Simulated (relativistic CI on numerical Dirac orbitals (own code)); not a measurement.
# Cn3+: what numerical and physical settings do to a radial Dirac CI calculation

Reference input:

```
atom Cn  Z=112  charge=3  electrons=109
nucleus A=285  rms_radius_fm=6.0716
hamiltonian dirac-coulomb  breit=on  qed=on  c_scale=1
orbitals kli  potential=per-configuration
slater_scale 1
correlation none
mixing on
grid step=0.0125 r_max=80.9
scf mixing=0.4 start=green max_iterations=150 tolerance=2e-08 node_fill=0.05
configurations
  [Rn] 5f14 6d7 7s2
  [Rn] 5f14 6d8 7s
end
```

Computed lowest total energy -47189.19965 Ha, first excitation 10115.6 cm⁻¹, 27 SCF steps. Runs with settings changed; * marks those that are bad on purpose:

| Changed | Outcome | Lowest level | ΔE (Ha) | First excitation (cm⁻¹) | SCF steps | Message |
| --- | --- | --- | --- | --- | --- | --- |
| Breit term off | converged | 6d8 7s 4F_9/2 | -79.7 | 9923.6 | 27 |  |
| SCF tolerance 1e-10, QED terms off | converged | 6d8 7s 4F_9/2 | -56.9 | 9923.3 | 35 |  |
| grid step 0.02, QED terms off | converged | 6d8 7s 4F_9/2 | -56.9 | 9923.3 | 26 |  |
| grid step 0.006, node fill of the KLI weights 0.01, SCF tolerance 1e-05 | converged | 6d8 7s 4F_9/2 | 0.0244 | 10139.3 | 21 |  |
| node fill of the KLI weights 5 * | converged | 6d8 7s 4F_9/2 | 1.17 | 8680.6 | 27 |  |
| Slater scale 2 * | converged | 6d8 7s 4F_9/2 | -0.0681 | 14373.7 | 27 |  |

With so few configurations and no correlation the model can put configurations in the wrong order.
